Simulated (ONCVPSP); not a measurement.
**What one change does to a pseudopotential (Po (Z = 84), ONCV)**

```
Element                 : polonium
Generator               : ONCVPSP 4.0.1
Type                    : optimised norm-conserving Vanderbilt (ONCV)
Functional              : PBE
Relativity              : scalar-relativistic
Frozen core             : [Xe] 4f14
Valence charge          : 16
Reference configuration : 5d10 6s2 6p4
Partial waves           : 6s: rc 1.95 bohr, ncon 4, nbas 8, qcut 3.4 1/bohr, 2 projectors, debl 2 Ha; 6p: rc 2.00 bohr, ncon 4, nbas 7, qcut 4.7 1/bohr, 2 projectors, debl 0.5 Ha; 5d: rc 1.50 bohr, ncon 5, nbas 9, qcut 11.9 1/bohr, 2 projectors, debl 3.3 Ha; f scattering state at 0.42 Ha: rc 1.85 bohr, ncon 4, nbas 8, qcut 6 1/bohr, 2 projectors, debl 0.4 Ha
Local potential         : polynomial inside 1.15 bohr (lpopt 1, dvloc0 3 Ha)
Core correction         : none
```

Change: all radii scaled by about 1.08 (s 2.12, p 2.16, d 1.62, f 2.00 bohr); local potential polynomial inside 1.24 bohr (lpopt 1, dvloc0 3 Ha).

Cutoffs: the cutoffs (Ha) at which the residual kinetic energy of the hardest occupied pseudo-wave falls to 1 and 0.1 mHa per electron; they do not see the model core or the augmentation charge, which bear on the density cutoff. Errors are all-electron minus pseudo energies relative to the spin-unpolarised reference configuration.

**Question.** What does the change do?

**Answer.** The potential gets softer (31 Ha and 51 Ha → 27 Ha and 47 Ha); the bound ghosts move from p, s to s; the lowest positive-energy flag moves from none to p at 24.7 eV; the errors of the 4 common tests hardly move. A larger radius leaves more room for a smooth pseudo-wave, so fewer plane waves are needed.

| quantity | base | changed |
| --- | --- | --- |
| cutoff, loose | 31 Ha | 27 Ha |
| cutoff, tight | 51 Ha | 47 Ha |
| loose cutoff by channel | s 21 Ha, p 6.5 Ha, d 31 Ha | s 16 Ha, p 7.1 Ha, d 27 Ha |
| bound ghosts | s, p | s |
| GHOST(+) flags under 300 eV | none | p at 24.7 eV |
| error for 5d10 6s2 6p3, meV [ΔE 9.21 eV] | -4.7 | -4.9 |
| error for 5d10 6s2 6p2, meV [ΔE 26.21 eV] | -14 | -15 |
| error for 5d10 6s2 6p1, meV [ΔE 51.71 eV] | -23 | -25 |
| error for 5d10 6s2 6p0, meV [ΔE 86.31 eV] | -21 | -23 |

 A true bound ghost makes a file unfit for plane-wave use even where its test errors are small: the radial tests pick states by their node count and pass the ghost by.

Of two timed runs behind this, the shorter took 6.2 s of wall time and the longer 7.4 s, on one thread (processor not recorded).
